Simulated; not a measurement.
`CCC[SiH3]` + `CCCCS` → `CCCCCCCS` + SiH₄  (formal exchange of groups at a C–Si bond)

Gas-phase electronic energies from the program, PBE0-D4/def2-TZVP geometries. CCSD(T)/CBS adds triple-zeta CCSD(T) − MP2 to the extrapolated MP2 energy (def2 sets, frozen cores). This one scheme is used for every species. DFT in def2-TZVPP. One conformer a species, not always the lowest.

`CCC[SiH3]`:

Z-matrix (Å, degrees):
```
C
C 1 1.520
H 1 1.094 2 111.0
H 1 1.093 2 111.6 3 120.3
H 1 1.094 2 111.0 3 -119.5
C 2 1.527 1 112.9 3 59.7
H 2 1.096 1 109.4 3 -62.5
H 2 1.096 1 109.4 3 -178.0
Si 6 1.876 2 113.8 1 180.0
H 6 1.097 2 110.1 1 58.2
H 6 1.097 2 110.1 1 -58.2
H 9 1.489 6 110.5 2 -59.8
H 9 1.489 6 111.0 2 180.0
H 9 1.489 6 110.5 2 59.7
```

`CCCCS`:

Z-matrix (Å, degrees):
```
C
C 1 1.519
H 1 1.093 2 111.1
H 1 1.093 2 111.1 3 -119.6
H 1 1.092 2 111.5 3 120.2
C 2 1.521 1 112.7 3 59.7
H 2 1.096 1 109.7 3 -178.3
H 2 1.096 1 109.7 3 -62.2
C 6 1.516 2 112.6 1 179.6
H 6 1.095 2 110.1 1 -58.4
H 6 1.096 2 109.5 1 58.0
S 9 1.811 6 114.4 2 177.5
H 9 1.094 6 110.5 2 60.2
H 9 1.093 6 111.2 2 -58.3
H 12 1.343 9 96.7 6 62.1
```

`CCCCCCCS`:

Z-matrix (Å, degrees):
```
C
C 1 1.520
H 1 1.092 2 111.2
H 1 1.094 2 110.9 3 -119.8
H 1 1.092 2 111.9 3 120.1
C 2 1.523 1 114.0 3 176.5
H 2 1.095 1 109.1 3 54.6
H 2 1.097 1 109.5 3 -61.0
C 6 1.522 2 114.0 1 64.9
H 6 1.096 2 108.8 1 -58.3
H 6 1.096 2 109.1 1 -173.6
C 9 1.523 6 114.0 2 173.2
H 9 1.096 6 108.5 2 51.8
H 9 1.096 6 110.0 2 -63.8
C 12 1.520 9 114.0 6 66.6
H 12 1.095 9 109.6 6 -56.0
H 12 1.097 9 109.1 6 -171.9
C 15 1.519 12 113.9 9 178.9
H 15 1.095 12 110.4 9 -58.3
H 15 1.098 12 109.2 9 58.1
S 18 1.815 15 115.0 12 65.1
H 18 1.091 15 111.2 12 -171.1
H 18 1.094 15 110.5 12 -52.4
H 21 1.343 18 96.6 15 65.5
```

SiH₄:

```xyz
5

Si    0.000    0.000    0.000
H    -0.658    1.121    0.718
H    -0.978   -0.645   -0.912
H     0.492   -0.997    0.984
H     1.144    0.521   -0.790
```

```json
{"level": "ωB97X-V", "ΔE (kcal/mol)": "7.9"}
{"level": "B2PLYP", "ΔE (kcal/mol)": "9.3"}
```

Q: What does CCSD(T)/CBS give? (An estimate is asked.)

A: The calculation gave: +8.1 kcal/mol. The listed levels differ from it by -0.2, 1.2 kcal/mol.

Largest T1 diagnostic among the species: 0.011.

At CCSD(T), def2-SVP lies −3.3 kcal/mol from the extrapolated value and def2-TZVPP −0.6 kcal/mol. From BLYP to BHLYP (50 % exact exchange), in def2-TZVPP and without D4, ΔE moves by −1.1 kcal/mol. In def2-TZVPP, CCSD(T) changes the Hartree–Fock value by −2.1 kcal/mol (the triples alone add −0.3 kcal/mol) and MP2 changes it by −1.7 kcal/mol.

CCSD(T)/CBS has its own doubt, a few kJ/mol and more with outer-core shells, so smaller differences from it don't rank the levels.

Wall-clock times of runs on species here (5 to 24 atoms): PBE0-D4/def2-TZVPP single point (4 runs), 0.45 to 8.5 s each on 2 to 4 threads, plus one NVIDIA H100 GPU for one of the runs; CCSD(T)/def2-SVP single point (4 runs), 0.15 to 12 s each on 2 to 4 threads, plus one NVIDIA H100 GPU for one of the runs; wB97X-V/def2-TZVPP single point (4 runs), 1.9 to 12 s each on 2 to 4 threads, plus one NVIDIA H100 GPU for one of the runs; PBE0-D4/def2-TZVP relaxation (4 runs), 2 to 40 s each on 2 to 4 threads, plus one NVIDIA H100 GPU for one of the runs; CCSD(T)/def2-TZVPP single point (4 runs), 1 s to 18 min each on 2 to 4 threads, plus one NVIDIA H100 GPU for one of the runs; PBE0-D4/def2-TZVP vibrational analysis (3 runs), 9 s to 4.7 min each on 2 to 4 threads. They ran on AMD EPYC 7R13 or Arm Neoverse V1 (where recorded). Some hosts and some GPUs were shared, and the program was a development build.
